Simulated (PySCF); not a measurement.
Below is a simulated gas-phase Si 2p photoelectron spectrum of `N#C[SiH2][SiH2]C#N`.

Every computed line was given a Gaussian of 0.8 eV full width at half maximum and an area set by the number of equivalent atoms (split 2:1 within a doublet); the highest printed point is 100. Computed with delta-SCF UKS SCAN, pcX-2 on the ionised atom, pcseg-1 elsewhere, spin-free X2C (PySCF).

```json
{"binding energy (eV)": "107.0", "intensity": "0"}
{"binding energy (eV)": "107.1", "intensity": "1"}
{"binding energy (eV)": "107.2", "intensity": "1"}
{"binding energy (eV)": "107.3", "intensity": "3"}
{"binding energy (eV)": "107.4", "intensity": "7"}
{"binding energy (eV)": "107.5", "intensity": "12"}
{"binding energy (eV)": "107.6", "intensity": "22"}
{"binding energy (eV)": "107.7", "intensity": "34"}
{"binding energy (eV)": "107.8", "intensity": "50"}
{"binding energy (eV)": "107.9", "intensity": "66"}
{"binding energy (eV)": "108.0", "intensity": "82"}
{"binding energy (eV)": "108.1", "intensity": "94"}
{"binding energy (eV)": "108.2", "intensity": "100"}
{"binding energy (eV)": "108.3", "intensity": "100"}
{"binding energy (eV)": "108.4", "intensity": "95"}
{"binding energy (eV)": "108.5", "intensity": "88"}
{"binding energy (eV)": "108.6", "intensity": "80"}
{"binding energy (eV)": "108.7", "intensity": "71"}
{"binding energy (eV)": "108.8", "intensity": "62"}
{"binding energy (eV)": "108.9", "intensity": "53"}
{"binding energy (eV)": "109.0", "intensity": "43"}
{"binding energy (eV)": "109.1", "intensity": "33"}
{"binding energy (eV)": "109.2", "intensity": "24"}
{"binding energy (eV)": "109.3", "intensity": "16"}
{"binding energy (eV)": "109.4", "intensity": "10"}
{"binding energy (eV)": "109.5", "intensity": "5"}
{"binding energy (eV)": "109.6", "intensity": "3"}
{"binding energy (eV)": "109.7", "intensity": "1"}
{"binding energy (eV)": "109.8", "intensity": "1"}
{"binding energy (eV)": "109.9", "intensity": "0"}
{"binding energy (eV)": "110.0", "intensity": "0"}
```

Task: Count the maxima, the lines and the sites behind this envelope.

Result: The curve has 1 maximum (at 108.3 eV). Under it lie 2 lines from 1 inequivalent silicon site, drawn as a 2p3/2, 2p1/2 pair. At this width some lines have no maximum of their own.

Task: Decompose the envelope and assign each component. Numbering: `[N:1]#[C:2][SiH2:3][SiH2:4][C:5]#[N:6]`.

Result: 
```
position (eV)  relative area      line    atoms   environment
       108.18           1.33  Si 2p3/2  Si3/Si4  SiH2 silicon
       108.80           0.67  Si 2p1/2  Si3/Si4  SiH2 silicon
```

Task: What are the centre and the root-mean-square width of the whole band?

Result: The area-weighted mean of the lines is 108.38 eV. Their own spread about it is 0.29 eV (rms) and each Gaussian has σ = 0.8/2.355 = 0.34 eV; the variances add, which gives 0.45 eV.

The curve has no shake-up lines and no vibrational structure. The first atom of each set that the bonding makes equivalent was ionised and stands for the set. The 2p values aren't plain energy differences: one relaxed spin-free 2p hole is combined with a matrix within the shell (ground-state 2p orbital-energy differences and spin–orbit coupling). 2p3/2, the mean of its two sublevels, lies a third of the splitting below the shell's mean and 2p1/2 two thirds above it; the statistical areas are 2:1. 2p1/2 minus 2p3/2 (ligand field included): Si 0.62 eV. The structure is a single PBE0-D3(BJ)/def2-SVP conformer in the gas phase; no vibrational or solvent corrections.

The values belong to the conformer `[N:1]#[C:2][SiH2:3][SiH2:4][C:5]#[N:6]`: C2–Si3–Si4–C5 -65°.

The PySCF run behind this (10 atoms in its input) took 42 s (wall time) on one thread (processor not recorded).
